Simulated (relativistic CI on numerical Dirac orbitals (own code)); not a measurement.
## Radial parameters of Fl⁵³⁺

Calculated at this level of theory: Dirac-Coulomb-Breit CI, orbitals from a KLI potential per configuration, model QED, unscaled Slater integrals (own radial code, finite nucleus).

Slater integrals F^k, G^k are unscaled and averaged over j, outside the closed core [Kr]; ζ comes from projecting the Hamiltonian with its Breit term on Σ l·s of the shell.

- 4d10 4f14 5p: ζ(5p) = 1.7004e+06 cm⁻¹; <r>(5p) = 0.4419, <r^2>(5p) = 0.2199 (bohr units).
- 4d10 4f14 5d: ζ(5d) = 170660 cm⁻¹; <r>(5d) = 0.4718, <r^2>(5d) = 0.2513 (bohr units).
- 4d10 4f13 5s2: ζ(4f) = 95645 cm⁻¹; <r>(4f) = 0.2343, <r^2>(4f) = 0.06256 (bohr units).

Averages of the first 10 configurations, taken without configuration mixing, which lowers the lowest level and can move excited configurations by several eV; other configurations of the list can lie among them:

```csv
Configuration,Parity,States,Average energy above the lowest level (eV)
4d10 4f14 5s,even,2,0.2
4d10 4f14 5p,odd,6,329.4
4d10 4f14 5d,even,10,644.1
4d10 4f13 5s2,odd,14,433.9
4d10 4f14 5f,odd,14,888.5
4d10 4f14 5g,even,18,1100.5
4d10 4f12 5s 5p2,even,2730,1535.6
4d10 4f13 5s 5p,even,168,758.7
4d10 4f13 5p2,odd,210,1093.5
4d10 4f12 5s2 5p,odd,546,1205.2
```

The run behind this took 2.5 s on one thread (processor not recorded).
